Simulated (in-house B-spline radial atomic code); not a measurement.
Successive ionisation energies of francium; each step leads to the configuration of the next row (after the last: bare). NIST's values go from ground level to ground level; the uncertainty of those that are theory runs from under 0.1 % in few-electron ions to several per cent in heavy many-electron ones. Computed with a B-spline radial code for spherical atoms: non-relativistic Hartree-Fock, average of the configuration, point nuclei.

This level leaves out relativity, spin-orbit splitting included, which matters for heavy ions.

```tsv
ion	configuration	ionisation energy (eV)	tabulated value (eV)	tabulated kind	computed minus tabulated (eV)	highest orbital	largest mean radius (bohr)
Fr73+	[Ne] 3s2 3p2	8893.6	9890	tabulated theory	-996	3p	0.16804
Fr74+	[Ne] 3s2 3p1	9041.6	10070	tabulated theory	-1028	3p	0.16754
Fr75+	[Ne] 3s2	9321.9	10420	tabulated theory	-1098	3s	0.16703
Fr76+	[Ne] 3s1	9468.1	10590	tabulated theory	-1122	3s	0.16647
Fr77+	[He] 2s2 2p6	21989.5	22330	tabulated theory	-341	2p	0.071674
Fr78+	[He] 2s2 2p5	22378.5	22730	tabulated theory	-351	2p	0.071423
Fr79+	[He] 2s2 2p4	22770.4	23170	tabulated theory	-400	2p	0.071173
Fr80+	[He] 2s2 2p3	23165.0	23570	tabulated theory	-405	2p	0.070925
Fr81+	[He] 2s2 2p2	23562.4	27060	tabulated theory	-3498	2p	0.070679
Fr82+	[He] 2s2 2p1	23962.6	27590	tabulated theory	-3627	2p	0.070434
Fr83+	[He] 2s2	24459.9	28260	tabulated theory	-3800	2s	0.07019
Fr84+	[He] 2s1	24810.3	28683.4	tabulated theory	-3873	2s	0.069965
Fr85+	1s2	101504.9	113821.9	tabulated theory	-12317	1s	0.017316
Fr86+	1s1	102981.5	115857.5	tabulated theory	-12876	1s	0.017241
```

Q: Where is the largest jump?

A: From Fr84+ to Fr85+, by a factor of 4.09 (24810 to 101500 eV); the highest orbital goes from 2s to 1s.

Cost: 14 timed runs behind this needed 0.02 to 0.08 s of wall time each (median 0.04 s), on one thread (processor not recorded).
